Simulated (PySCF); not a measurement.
Basis-set dependence of population analyses: `CO[SiH2]B(Cl)Cl`

Species: CH5BCl2OSi.
Cartesian coordinates in Å at the PBE0-D3(BJ)/def2-SVP level; atoms count from 1:
```xyz
11
CH5BCl2OSi angstrom
C      1.9920    0.3571   -0.3153
O      0.6027    0.3847   -0.4833
Si    -0.4829   -0.2995    0.5783
B     -2.3282   -0.1009   -0.2060
Cl    -3.6804   -0.8348    0.6315
Cl    -2.6263    0.7796   -1.6788
H      2.3779   -0.6740   -0.2038
H      2.4650    0.8012   -1.2044
H      2.3141    0.9385    0.5685
H     -0.4264    0.3687    1.9211
H     -0.1675   -1.7503    0.7971
```

PBE0 throughout (PySCF), one geometry, spherical d and f functions. Isolated species at its PBE0-D3(BJ)/def2-SVP geometry (one conformer only). Atoms taken as equivalent share a column and are averaged.

Mulliken charges (e):

| basis | functions | C1 | O2 | Si3 | B4 | Cl5/Cl6 | H7/H8/H9 | H10/H11 |
| --- | --- | --- | --- | --- | --- | --- | --- | --- |
| STO-3G | 47 | -0.132 | -0.364 | +0.646 | +0.149 | -0.143 | +0.075 | -0.119 |
| 6-31G | 76 | -0.204 | -0.728 | +0.876 | -0.206 | -0.005 | +0.169 | -0.117 |
| pcSseg-0 | 76 | -0.292 | -0.850 | +0.902 | -0.023 | -0.141 | +0.221 | -0.058 |
| 6-31G* | 106 | -0.256 | -0.571 | +0.628 | -0.045 | -0.054 | +0.172 | -0.082 |
| cc-pVDZ | 121 | +0.077 | -0.428 | +0.490 | -0.029 | -0.054 | +0.044 | -0.067 |
| def2-SVP | 121 | +0.130 | -0.509 | +0.523 | -0.012 | -0.046 | +0.042 | -0.083 |
| aug-cc-pVDZ | 195 | +0.926 | -0.851 | +0.274 | +0.266 | -0.250 | -0.217 | +0.268 |
| 6-311+G(2d,p) | 216 | -0.280 | -0.551 | +0.604 | +0.239 | -0.165 | +0.148 | -0.062 |
| def2-TZVP | 234 | -0.218 | -0.341 | +0.210 | +0.187 | -0.076 | +0.124 | -0.029 |
| cc-pVTZ | 262 | -0.099 | -0.313 | +0.299 | +0.038 | -0.043 | +0.082 | -0.042 |
| IGLO-III | 287 | -0.275 | -0.467 | +0.786 | +0.068 | -0.081 | +0.126 | -0.164 |
| pcSseg-2 | 307 | +0.138 | -0.557 | +0.723 | +0.099 | -0.115 | +0.035 | -0.138 |

IAO charges (e):

```json
{"basis": "STO-3G", "functions": "47", "C1": "-0.261", "O2": "-0.450", "Si3": "+0.766", "B4": "-0.180", "Cl5/Cl6": "+0.001", "H7/H8/H9": "+0.122", "H10/H11": "-0.121"}
{"basis": "6-31G", "functions": "76", "C1": "-0.232", "O2": "-0.585", "Si3": "+0.701", "B4": "-0.113", "Cl5/Cl6": "-0.005", "H7/H8/H9": "+0.143", "H10/H11": "-0.096"}
{"basis": "pcSseg-0", "functions": "76", "C1": "-0.213", "O2": "-0.585", "Si3": "+0.691", "B4": "-0.117", "Cl5/Cl6": "-0.002", "H7/H8/H9": "+0.138", "H10/H11": "-0.092"}
{"basis": "6-31G*", "functions": "106", "C1": "-0.193", "O2": "-0.620", "Si3": "+0.822", "B4": "-0.101", "Cl5/Cl6": "-0.023", "H7/H8/H9": "+0.134", "H10/H11": "-0.132"}
{"basis": "cc-pVDZ", "functions": "121", "C1": "-0.191", "O2": "-0.616", "Si3": "+0.808", "B4": "-0.092", "Cl5/Cl6": "-0.023", "H7/H8/H9": "+0.133", "H10/H11": "-0.130"}
{"basis": "def2-SVP", "functions": "121", "C1": "-0.183", "O2": "-0.616", "Si3": "+0.817", "B4": "-0.099", "Cl5/Cl6": "-0.017", "H7/H8/H9": "+0.129", "H10/H11": "-0.136"}
{"basis": "aug-cc-pVDZ", "functions": "195", "C1": "-0.200", "O2": "-0.630", "Si3": "+0.813", "B4": "-0.089", "Cl5/Cl6": "-0.026", "H7/H8/H9": "+0.137", "H10/H11": "-0.128"}
{"basis": "6-311+G(2d,p)", "functions": "216", "C1": "-0.203", "O2": "-0.639", "Si3": "+0.846", "B4": "-0.103", "Cl5/Cl6": "-0.022", "H7/H8/H9": "+0.139", "H10/H11": "-0.136"}
{"basis": "def2-TZVP", "functions": "234", "C1": "-0.200", "O2": "-0.640", "Si3": "+0.856", "B4": "-0.102", "Cl5/Cl6": "-0.023", "H7/H8/H9": "+0.137", "H10/H11": "-0.140"}
{"basis": "cc-pVTZ", "functions": "262", "C1": "-0.201", "O2": "-0.635", "Si3": "+0.842", "B4": "-0.096", "Cl5/Cl6": "-0.025", "H7/H8/H9": "+0.138", "H10/H11": "-0.136"}
{"basis": "IGLO-III", "functions": "287", "C1": "-0.202", "O2": "-0.641", "Si3": "+0.855", "B4": "-0.109", "Cl5/Cl6": "-0.020", "H7/H8/H9": "+0.138", "H10/H11": "-0.139"}
{"basis": "pcSseg-2", "functions": "307", "C1": "-0.201", "O2": "-0.639", "Si3": "+0.854", "B4": "-0.102", "Cl5/Cl6": "-0.023", "H7/H8/H9": "+0.138", "H10/H11": "-0.139"}
```

Hirshfeld charges (e):

```tsv
basis	functions	C1	O2	Si3	B4	Cl5/Cl6	H7/H8/H9	H10/H11
STO-3G	47	+0.037	-0.235	+0.395	+0.215	-0.136	+0.010	-0.085
6-31G	76	-0.013	-0.268	+0.301	+0.086	-0.042	+0.042	-0.073
pcSseg-0	76	-0.022	-0.245	+0.326	+0.067	-0.040	+0.039	-0.081
6-31G*	106	-0.013	-0.238	+0.287	+0.101	-0.053	+0.041	-0.077
cc-pVDZ	121	-0.031	-0.214	+0.298	+0.077	-0.043	+0.040	-0.081
def2-SVP	121	-0.032	-0.220	+0.300	+0.069	-0.035	+0.041	-0.084
aug-cc-pVDZ	195	-0.042	-0.240	+0.310	+0.079	-0.042	+0.044	-0.077
6-311+G(2d,p)	216	-0.034	-0.242	+0.312	+0.072	-0.041	+0.043	-0.078
def2-TZVP	234	-0.037	-0.234	+0.305	+0.079	-0.043	+0.043	-0.079
cc-pVTZ	262	-0.038	-0.227	+0.304	+0.080	-0.045	+0.043	-0.079
IGLO-III	287	-0.042	-0.235	+0.304	+0.071	-0.038	+0.044	-0.077
pcSseg-2	307	-0.042	-0.239	+0.312	+0.081	-0.044	+0.045	-0.079
```

Some averages cover members that differ in this geometry, most widely: H7/H8/H9, Mulliken in aug-cc-pVDZ -0.314 to -0.167; H7/H8/H9, IAO in 6-31G +0.130 to +0.167; H7/H8/H9, IAO in pcSseg-0 +0.126 to +0.159; H7/H8/H9, Mulliken in 6-31G +0.157 to +0.189 e.

Problem. Which scheme is steadiest as the basis changes?

Solution. Largest range over the bases for any column: Hirshfeld 0.15 e, IAO 0.19 e, Mulliken 1.22 e. Hirshfeld charges move least and Mulliken charges most, counted in e. Without the minimal STO-3G basis the ranges are Hirshfeld 0.05, IAO 0.16, Mulliken 1.22 e.

Problem. How much do the charges still move between the two largest bases, IGLO-III and pcSseg-2?

Solution. At most, over all atoms: Mulliken 0.412 e, IAO 0.006 e, Hirshfeld 0.010 e.

Problem. What do the same runs give for the total energy, the frontier levels and the dipole moment?

Solution. 
```csv
basis,energy (Eh),HOMO (eV),LUMO (eV),μ (D)
STO-3G,-1335.4327,-4.27,0.32,1.96
6-31G,-1350.4036,-7.89,-2.17,2.12
pcSseg-0,-1348.8515,-8.01,-2.33,2.23
6-31G*,-1350.5245,-8.01,-2.04,1.65
cc-pVDZ,-1350.5972,-7.99,-1.98,1.43
def2-SVP,-1350.1032,-8.03,-1.91,1.32
aug-cc-pVDZ,-1350.6140,-8.16,-2.16,1.46
"6-311+G(2d,p)",-1350.6655,-8.20,-2.20,1.48
def2-TZVP,-1350.6825,-8.18,-2.13,1.41
cc-pVTZ,-1350.6917,-8.15,-2.11,1.41
IGLO-III,-1350.6770,-8.16,-2.11,1.37
pcSseg-2,-1350.7065,-8.22,-2.18,1.52
```

The dipole is fixed by the density alone, so its range of 0.91 D shows that the density itself changes with the basis, not only its division among atoms.

Cost: 12 timed runs behind this (inputs of 11 atoms) took 4 to 94 s of wall time each (median 33 s), on one thread of Arm Neoverse N1 or Arm Neoverse V2. Of these: PBE0/STO-3G NMR shielding, 4 s; PBE0/pcSseg-0 NMR shielding, 12 s; PBE0/def2-SVP NMR shielding, 20 s; PBE0/6-311+G(2d,p) NMR shielding, 48 s; PBE0/cc-pVTZ NMR shielding, 68 s; PBE0/pcSseg-2 NMR shielding, 94 s. Each time covers all that its run computed. The hosts were shared with other jobs.
